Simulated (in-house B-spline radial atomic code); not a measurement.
Radial electron density of neutral thorium, [Rn] 6d2 7s2. Level of theory: scalar-relativistic (X2C) wB97X, spin-polarised, spherical fractional occupations, Fermi nucleus of rms radius 5.7848 fm; calculated with a radial B-spline atomic code at the basis-set limit.

Caution: exact exchange at fractional occupations of open shells leaves self-interaction of up to several eV.

One-electron X2C: radii and densities carry no picture-change correction, so inner-shell <1/r> comes out high (for 1s by about 2 % at Z = 33, 5 % at 54, 10 % at 75, 30 % at 118) and <r> low.

Columns: r (bohr), 4πr²n(r) (electrons per bohr), bar.

```
0.000222    5.561 #
0.000281    7.503 ##
0.000356    10.05 ###
0.000451    13.38 ###
0.000571    17.68 ####
0.000723    23.22 ######
0.000916    30.26 ########
 0.00116    39.06 ##########
 0.00147    49.86 #############
 0.00186    62.65 ################
 0.00235    77.21 ###################
 0.00298    93.29 ########################
 0.00377    109.3 ############################
 0.00478    123.7 ###############################
 0.00605    133.9 ##################################
 0.00766    137.5 ###################################
  0.0097    133.6 ##################################
  0.0123    123.9 ###############################
  0.0155    114.7 #############################
  0.0197    114.4 #############################
  0.0249    129.4 #################################
  0.0316    155.5 #######################################
    0.04    174.6 ############################################
  0.0506    169.3 ###########################################
  0.0641    146.4 #####################################
  0.0811    138.3 ###################################
   0.103    158.3 ########################################
    0.13      166 ##########################################
   0.165    131.1 #################################
   0.208      101 #########################
   0.264    112.7 ############################
   0.334    115.1 #############################
   0.423    77.24 ###################
   0.536    44.83 ###########
   0.678    36.64 #########
   0.859    28.27 #######
    1.09    16.42 ####
    1.38    10.25 ###
    1.74     7.32 ##
    2.21    4.347 #
    2.79    2.341 #
    3.54    1.365 
    4.48   0.7778 
    5.67   0.3466 
    7.18  0.09722 
     9.1  0.01475 
    11.5 0.001418 
    14.6 8.689e-05
```

On this grid the curve has 4 maxima, near 0.00766, 0.04, 0.13, 0.334 bohr.

The 7s down radial function P(r) = rR(r), positive near the nucleus:

```
r (bohr)          P
0.000222    0.01185
0.000356    0.01591
0.000571    0.02105
0.000916     0.0274
 0.00147    0.03483
 0.00235    0.04254
 0.00377    0.04858
 0.00605    0.04863
  0.0097    0.03577
  0.0155   0.003747
  0.0249   -0.04251
    0.04   -0.06437
  0.0641  -0.005127
   0.103    0.08689
   0.165   0.007965
   0.264    -0.1248
   0.423    0.08277
   0.678     0.1209
    1.09    -0.2503
    1.74   -0.06051
    2.79     0.4755
    4.48     0.5001
    7.18     0.1907
    11.5     0.0164
```

Time and hardware: the calculation behind this needed 2.1 s of wall time on one thread (processor not recorded).
